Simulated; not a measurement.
F4+, 5 electrons, occupied as [He] 2s1 2p1 3p1 (not the ground configuration). Method: scalar-relativistic Kohn-Sham, XLYP, spin-polarised, spherical densities, finite nucleus; open shells are filled with parallel spins first; Fermi nuclear charge, rms radius 2.8976 fm; computed with a radial shooting solver on a logarithmic mesh with Libxc functionals.

Unscreened Slater integrals over Kohn-Sham orbitals (hartree). They are taken over the spin-up orbitals.

| integral | value |
|---|---|
| F0(3p,3p) | 0.42703 |
| F2(3p,3p) | 0.21741 |
| F0(3p,2p) | 0.56569 |
| F2(3p,2p) | 0.13671 |
| G0(3p,2p) | 0.054231 |
| G2(3p,2p) | 0.058757 |
| F0(3p,2s) | 0.55406 |
| G1(3p,2s) | 0.043087 |
| F0(3p,1s) | 0.64688 |
| G1(3p,1s) | 0.052330 |
| F0(2p,2p) | 1.2421 |
| F2(2p,2p) | 0.58998 |
| F0(2p,2s) | 1.1673 |
| G1(2p,2s) | 0.69165 |
| F0(2p,1s) | 1.7017 |
| G1(2p,1s) | 0.25826 |
| F0(2s,2s) | 1.1179 |
| F0(2s,1s) | 1.5672 |
| G0(2s,1s) | 0.14198 |
| F0(1s,1s) | 5.3650 |

Derived for the open shells (J is the average intra-shell exchange parameter used in DFT+U). 2p: J = F2/5 = 0.1180 hartree. 3p: J = F2/5 = 0.04348 hartree.

The run behind this needed 0.26 s (wall time) on one thread (processor not recorded).
